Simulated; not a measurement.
A set of 12 reactions (substitution), with CCSD(T)/CBS values in kJ/mol:

| reaction | ΔE |
| --- | --- |
| `OCC[SiH2]S` + H₂Se → `S[SiH2]C[SeH]` + CH₃OH | 19.5 |
| `COC(=O)C(C)C(=O)OC` + `C#CCO` → `C#CCOC(=O)OC` + `CCC(=O)OC` | -20.7 |
| `BC(=C)[NH][GeH3]` + HBr → `BC(=C)Br` + `[NH2][GeH3]` | 11.3 |
| `C[CH2][GaH][CH3]` + `[OH][Zr]([F])([F])[Br]` → `C[O][Zr]([F])([F])[Br]` + `[CH3][GaH][CH3]` | 29.8 |
| `BC(C)[SiH2]S` + `[OH][Ti]([F])([F])[SeH]` → `C[Se][Ti]([OH])([F])[F]` + `BC[SiH2]S` | -9.6 |
| `C[N]=[Ta]([F])([F])[F]` + `C=C(O)O` → `C=C(O)OC` + `[NH]=[Ta]([F])([F])[F]` | 25.5 |
| `CNC[SeH]` + `N[SiH](S)Cl` → `CS[SiH](N)Cl` + `NC[SeH]` | -13.1 |
| `CC1[SiH2]C1=O` + `N=C(O)CO` → `COCC(=N)O` + `O=C1C[SiH2]1` | 37.0 |
| `O/C=C\Cl` + CH₃OH → `CO/C=C/Cl` + H₂O | 5.0 |
| `FCNC[SiH3]` + H–F → `FCNCF` + SiH₄ | 46.7 |
| `C#CC(C)OC` + HCl → `COC(C)Cl` + `C#C` | 14.1 |
| `BC(C)[SeH]` + H₂Te → `CC([SeH])[TeH]` + BH₃ | 36.0 |

Program: an electronic-structure code. Geometries: PBE0-D4/def2-TZVP. ΔE: electronic, gas phase. CCSD(T)/CBS is the MP2 limit (def2-TZVPP, def2-QZVPP) plus CCSD(T) − MP2 in def2-TZVPP, frozen cores. This one scheme is used for every species. Double bonds are as drawn, so ΔE can hold a change between cis and trans. DFT in def2-TZVPP. B3LYP here is the variant with VWN-RPA as its local correlation; programs differ in this. def2 core potentials past Kr. For Br, Ga, Ge, Se, Ta, Te, Ti, Zr outer-core shells are correlated without core-valence functions, which leaves a few kJ/mol of doubt a bond. Scalar relativity is left out up to krypton. Each species was taken in one conformer, which may not be the lowest.

Q: Give the mean, mean absolute and largest difference (level minus CCSD(T)/CBS, kJ/mol) for: r2SCAN-D4, PBE0-D4, B3LYP-D4, ωB97X-V, B2PLYP, r2SCAN, PBE0, B3LYP, SCS-MP2/def2-TZVPP, CCSD/def2-TZVPP, HF/def2-QZVPP, HF/CBS(def2), MP2/CBS(def2), CCSD/CBS(def2). (An estimate is asked.)

A: The calculation gave: 
```tsv
level	mean	mean absolute	largest
r2SCAN-D4	-0.1	5.7	-16.0
PBE0-D4	1.8	5.2	14.4
B3LYP-D4	-1.7	4.8	-17.0
ωB97X-V	-0.9	6.0	-18.2
B2PLYP	-2.1	5.2	-16.4
r2SCAN	-0.5	6.0	-17.5
PBE0	1.0	6.2	18.9
B3LYP	-2.9	7.8	-25.1
SCS-MP2/def2-TZVPP	-1.5	3.6	-7.6
CCSD/def2-TZVPP	0.0	3.9	-9.6
HF/def2-QZVPP	-5.6	10.7	-32.1
HF/CBS(def2)	-5.6	10.7	-31.9
MP2/CBS(def2)	0.8	4.6	-11.2
CCSD/CBS(def2)	0.1	1.3	3.9
```

The largest T1 diagnostic in the set is 0.023, for `[OH][Ti]([F])([F])[SeH]` (customary mark 0.02).

CCSD(T)/CBS is a level of theory with its own doubt, and the functionals carry their triple-zeta basis error, so these figures describe this set and don't rank the functionals.

Wall-clock times of runs on species here (2 to 20 atoms): PBE0-D4/def2-TZVPP single point (47 runs), 0.15 to 10 s each on 2 to 4 threads, plus one NVIDIA H100 GPU for 4 of the runs; CCSD(T)/def2-QZVPP single point (11 runs), 0.75 to 87 s each on 2 threads, plus one NVIDIA H100 GPU for one of the runs; MP2/def2-QZVPP single point (36 runs), 3.7 to 43 s each on 2 to 4 threads, plus one NVIDIA H100 GPU for 7 of the runs; PBE0-D4/def2-TZVP vibrational analysis (32 runs), 0.8 s to 6.8 min each on 2 to 4 threads, plus one NVIDIA H100 GPU for 2 of the runs. They ran on various AMD EPYC, Arm Neoverse and Intel Xeon processors (where recorded). Some hosts and some GPUs were shared with other jobs. The program was a development build.
